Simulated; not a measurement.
Consider the ligand exchange at the Si–O bond: `O[SiH2]O[SiH]1C=C1` + `C=C[SiH](O)O` → `C=C[SiH](O)O[SiH2]O` + `O[SiH]1C=C1`.

Calculated with an electronic-structure code (gas phase, PBE0-D4/def2-TZVP geometries, no zero-point term in ΔE). CCSD(T)/CBS adds triple-zeta CCSD(T) − MP2 to the extrapolated MP2 energy (def2 sets, frozen cores). DFT in def2-TZVPP. B3LYP here is the variant with VWN-RPA as its local correlation; programs differ in this. Each species was taken in one conformer, which may not be the lowest.

| level | ΔE (kJ/mol) | difference from CCSD(T)/CBS |
| --- | --- | --- |
| PBE-D4 | -6.6 | -0.7 |
| r2SCAN-D4 | -6.6 | -0.7 |
| PBE0-D4 | -6.8 | -0.9 |
| B3LYP-D4 | -7.1 | -1.2 |
| ωB97X-V | -7.0 | -1.1 |
| ωB97M-V | -7.5 | -1.6 |
| B2PLYP | -3.4 | 2.5 |
| PBE | -2.9 | 3.0 |
| r2SCAN | -5.5 | 0.4 |
| PBE0 | -3.5 | 2.4 |
| B3LYP | -1.3 | 4.6 |
| HF/def2-TZVPP | -1.5 | 4.4 |
| MP2/def2-TZVPP | -5.9 | 0.0 |
| SCS-MP2/def2-TZVPP | -5.0 | 0.9 |
| CCSD/def2-TZVPP | -5.1 | 0.8 |
| CCSD(T)/def2-TZVPP | -6.1 | -0.2 |
| HF/def2-QZVPP | -1.2 | 4.7 |
| MP2/def2-QZVPP | -5.7 | 0.2 |
| SCS-MP2/def2-QZVPP | -4.7 | 1.2 |
| HF/CBS(def2) | -1.2 | 4.7 |
| MP2/CBS(def2) | -5.8 | 0.1 |
| CCSD/CBS(def2) | -5.0 | 0.9 |
| CCSD(T)/CBS | -5.9 | 0 |

Largest T1 diagnostic among the species: 0.012.

In def2-TZVPP, CCSD(T) changes the Hartree–Fock value by −4.5 kJ/mol (the triples alone add −0.9 kJ/mol) and MP2 changes it by −4.4 kJ/mol. The D4 term adds −5.8 kJ/mol with B3LYP and −3.4 kJ/mol with PBE0; it sums over pairs of atoms, weighted by their polarisabilities, and B3LYP, whose exchange is more repulsive, gets the larger term.

CCSD(T)/CBS has its own doubt, a few kJ/mol and more with outer-core shells, so smaller differences from it don't rank the levels.

Wall-clock times of runs on species here (8 to 15 atoms): PBE-D4/def2-TZVPP single point (4 runs), 2.1 to 3.9 s each on 2 to 4 threads, plus one NVIDIA H100 GPU for one of the runs; PBE0-D4/def2-TZVP vibrational analysis (2 runs), 1.8 to 2.1 min each on 2 to 4 threads. They ran on various AMD EPYC and Arm Neoverse processors. The hosts and some GPUs were shared with other jobs. The program was a development build.
